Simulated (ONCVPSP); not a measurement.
# PBE ONCV dataset for dysprosium (Dy), scalar-relativistic all-electron reference.

ONCVPSP 4.0.1 input, shortened (lines: element, Z, core and valence counts, functional; n l f; lmax; l rc ep ncon nbas qcut; lloc lpopt rc5 dvloc0; l nproj debl; icmod fcfact rcfact), PBE, scalar-relativistic:

```
  Dy 66.00   11    3        4      upf
    1    0    2.00
    2    0    2.00
    2    1    6.00
    3    0    2.00
    3    1    6.00
    3    2   10.00
    4    0    2.00
    4    1    6.00
    4    2   10.00
    5    0    2.00
    5    1    6.00
    4    3   10.00
    5    2    1.00
    6    0    1.00
    3
    0    3.25    0.00    5    9    1.90
    1    3.55    0.45    4    8    2.50
    2    3.90    0.00    4    8    3.80
    3    0.95    0.00    5    9   20.30
    4    5    0.90    0.00
    0    2    0.90
    1    2    0.80
    2    3    0.40
    3    1    2.60
    4    0.60    0.00
```

All-electron outer shells of the reference configuration (PBE, scalar-relativistic, ld1.x):

| shell | level (eV) | outermost node (bohr) | outermost maximum (bohr) |
| --- | --- | --- | --- |
| 5p | -24.65 | 0.67 | 1.33 |
| 6s | -3.56 | 1.58 | 3.53 |
| 4f | -2.42 | – | 0.54 |
| 5d | -0.89 | 0.76 | 2.19 |

Question: Does the generator finish with these settings?

Answer: No. ONCVPSP 4.0.1 stopped with "sratom123: lschfb convergence ERROR n,l,iter= 4 3 4": the all-electron bound-state solver failed for one shell.

Timing: the ONCVPSP run behind this lasted 0.04 s of wall time on one thread (processor not recorded).
